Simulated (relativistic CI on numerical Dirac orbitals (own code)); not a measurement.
# Fr³⁶⁺: sensitivity of the levels to the model

Base calculation: Dirac-Coulomb-Breit CI, KLI orbitals optimised for each configuration, QED by a radiative potential, unscaled Slater integrals.

Configurations in the expansion (outside the closed core [Ar] 3d10): 4s2 4p6 4d10 4f5, 4s2 4p6 4d9 4f6, 4s2 4p6 4d10 4f4 5s, 4s2 4p6 4d10 4f4 5p, 4s2 4p5 4d10 4f6, 4s2 4p6 4d10 4f3 5s2, 4s2 4p6 4d10 4f3 5s 5p, 4s2 4p6 4d10 4f4 5d, 4s 4p6 4d10 4f6, 4s2 4p6 4d10 4f3 5p2, 4s2 4p6 4d10 4f3 5s 5d, 4s2 4p6 4d10 4f4 6p, 4p6 4d10 4f7. Levels of other configurations are missing.

Variants: (1) only the first 3 configurations; (2) one mean potential for all configurations. Shifts of the energy above 4s2 4p6 4d10 4f5 4G°_5/2, in cm⁻¹, for the lowest level and the first level of each name with at least 55 % of one term (blank where a level changes its place among those of its configuration and J or its character, or is not in the variant):

```
                    Level      Base     Δ(1)    Δ(2)
 4s2 4p6 4d10 4f5 4G°_5/2       0.0      0.0     0.0
 4s2 4p6 4d10 4f5 6H°_7/2   48354.1   -382.3  -230.9
 4s2 4p6 4d10 4f5 6F°_1/2   74055.8   +601.1  -201.9
 4s2 4p6 4d10 4f5 6H°_9/2   77708.2   -278.6  -279.6
 4s2 4p6 4d10 4f5 4F°_3/2  141603.6   -107.9  -325.0
 4s2 4p6 4d10 4f5 2P°_1/2  154042.1   +614.4  -227.2
4s2 4p6 4d10 4f5 4M°_17/2  155981.5   -986.5  -302.9
4s2 4p6 4d10 4f5 4K°_13/2  184284.9   +206.9  -266.2
 4s2 4p6 4d10 4f5 4P°_1/2  240636.9  +1380.5  -346.9
```

At this charge energies of transitions that change n are usually good to better than 1 %, and those within a shell (Δn = 0) to a few per cent. Terms inside the open d or f shell come out 10 to 20 % too wide with unscaled integrals.

Ionisation energy from the two ground configurations alone: base 1515.38 eV. The NIST ASD value (theoretical) is 1530 eV.

LS names give the leading component of a level, which can be under half, so a name can repeat, a term be missing and a line seem to break the LS rules.

Time and hardware: 3 timed runs behind this took 6.4 to 13 s of wall time each, on one thread (processor not recorded).
